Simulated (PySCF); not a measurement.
C₃H₆N₂Si, SMILES C1[SiH2]C=NCN=1. Atoms are numbered in the order given.

```xyz
12

C      0.0000     1.4433    -0.2397
N      0.0000     1.2880     1.0272
C      0.0000     0.0000     1.6855
N      0.0000    -1.2880     1.0272
C      0.0000    -1.4433    -0.2397
Si     0.0000     0.0000    -1.4640
H      0.0000     2.4917    -0.5916
H      0.8698     0.0000     2.3691
H     -0.8698     0.0000     2.3691
H      0.0000    -2.4917    -0.5916
H     -1.2091     0.0000    -2.3381
H      1.2091     0.0000    -2.3381
```
Charge 0, spin multiplicity 1.

Geometry optimised at B3LYP-D3(BJ)/def2-SVP. This is a generated structure with no PubChem entry under its InChIKey; it may be hypothetical. Other conformers were not sampled.

Method: PBE/def2-TZVP in PySCF.

Atomic charges (e):

| atom | meta-Löwdin | Mulliken | Löwdin | IAO |
|---|---|---|---|---|
| C1 | -0.20 | -0.15 | -0.34 | -0.25 |
| N2 | -0.21 | -0.14 | … | -0.23 |
| C3 | -0.06 | -0.07 | -0.37 | -0.09 |
| N4 | -0.21 | -0.14 | … | -0.23 |
| C5 | -0.20 | -0.15 | -0.34 | -0.25 |
| Si6 | 0.47 | 0.14 | 0.28 | 0.61 |
| H7 | 0.12 | 0.12 | … | 0.15 |
| H8 | 0.15 | 0.14 | 0.15 | 0.18 |
| H9 | 0.15 | 0.14 | 0.15 | 0.18 |
| H10 | 0.12 | 0.12 | … | 0.15 |
| H11 | -0.07 | -0.01 | … | -0.10 |
| H12 | -0.07 | -0.01 | … | -0.10 |

Question: What belongs in the gaps? (An estimate is asked for; the answer gives what the named calculation found.)

Answer: 
- N2, Löwdin: 0.12
- N4, Löwdin: 0.12
- H7, Löwdin: 0.13
- H10, Löwdin: 0.13
- H11, Löwdin: -0.02
- H12, Löwdin: -0.02

Computed Mayer and Wiberg (Löwdin basis) orders of the bonds:
```tsv
bond	Mayer	Wiberg
C1–N2	1.92	2.29
N2–C3	1.03	1.40
C3–N4	1.03	1.40
N4–C5	1.92	2.29
C1–Si6	0.99	1.11
C5–Si6	0.99	1.11
C1–H7	0.92	0.86
C3–H8	0.93	0.83
C3–H9	0.93	0.83
C5–H10	0.92	0.86
Si6–H11	0.92	0.91
Si6–H12	0.92	0.91
```
